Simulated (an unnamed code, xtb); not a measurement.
# Isomers of CH5GeNO in order of energy

4 gas-phase structures of CH5GeNO, from a drawn sample of its isomers (lower ones may exist). Each was relaxed with GFN2-xTB; where two conformers were screened, the lower at r2SCAN-D4/def2-SVP is listed:

A. `N[CH2][Ge][OH]`, a singlet
B. `NC[O][GeH]`, a singlet
C. `OC[NH][GeH]`, a singlet
D. `C[O][Ge][NH2]`, a singlet

**Question.** Make a reasoned guess at their ranking by r2SCAN-D4/def2-SVP single-point energy.

**Answer.** Calculated order at r2SCAN-D4/def2-SVP: D (0.0), A (18.4), C (27.0), B (33.9) kcal/mol.

Energies above the lowest of each column, in kcal/mol; the last columns are at PBE0-D4/def2-SVP geometries and were run for some of them only (a dash: not run or not comparable):

```csv
structure,GFN2-xTB,HF/STO-3G,r2SCAN-D4/def2-SVP,PBE0-D4/def2-SVP,CCSD(T)/def2-SVP + ΔMP2/def2-TZVPP
D,0.0,0.0,0.0,0.0,0.0
A,20.5,29.1,18.4,14.6,16.0
C,28.8,32.6,27.0,–,–
B,20.8,49.1,33.9,–,–
```

Every level run on D puts it lowest or level with the lowest. Flexible structures stand in one conformer each, not always the lowest. Frequencies (PBE0-D4/def2-SVP) were run for A, D alone. ΔMP2 is the change of the MP2 energy from the smaller to the larger basis.

Over these structures GFN2-xTB departs from r2SCAN-D4/def2-SVP by 5.4 kcal/mol on average once a common shift is removed. The r2SCAN-D4/def2-SVP energy: about 1.7 s on a shared host (unnamed code).

Hardware for the timed runs behind this: 2 threads of Arm Neoverse V2. The machines were shared with other jobs.
